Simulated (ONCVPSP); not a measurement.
PBEsol ONCV dataset for silicon (Si), fully relativistic all-electron reference.

```
Element                 : silicon (Si)
Generator               : ONCVPSP 4.0.1
Type                    : optimised norm-conserving Vanderbilt (ONCV)
Functional              : PBEsol
Relativity              : fully relativistic
Frozen core             : [Ne]
Valence charge          : 4
Reference configuration : 3s2 (charge +2)
Partial waves           : 3s: rc 1.30 bohr, ncon 5, nbas 10, qcut 4.1 1/bohr, 2 projectors, debl 2.3 Ha; p scattering state at 0.2 Ha: rc 1.35 bohr, ncon 3, nbas 5, qcut 7.1 1/bohr, 2 projectors, debl 0.5 Ha; d scattering state at 0.26 Ha: rc 1.45 bohr, ncon 4, nbas 7, qcut 6.6 1/bohr, 1 projector
Local potential         : polynomial inside 0.85 bohr (lpopt 5, dvloc0 0 Ha)
Core correction         : Teter function, fcfact 4.25, rcfact 1.1
```

Open shells are filled in proportion to 2j + 1.

All-electron outer shells of the reference configuration (PBEsol, scalar-relativistic, ld1.x):

```tsv
shell	level (eV)	outermost node (bohr)	outermost maximum (bohr)
2p	-116.76	–	0.39
3s	-28.49	0.72	1.69
```

Problem. Does the generator finish with these settings?

Solution. No. ONCVPSP 4.0.1 stopped with "test_data: must have ncon+3 <= nbas <= ncon+5, l= 1": the input breaks a rule of the program on the basis size: nbas must lie between ncon + 3 and ncon + 5.

Timing: the ONCVPSP run behind this lasted 0.01 s of wall time on one thread (processor not recorded).
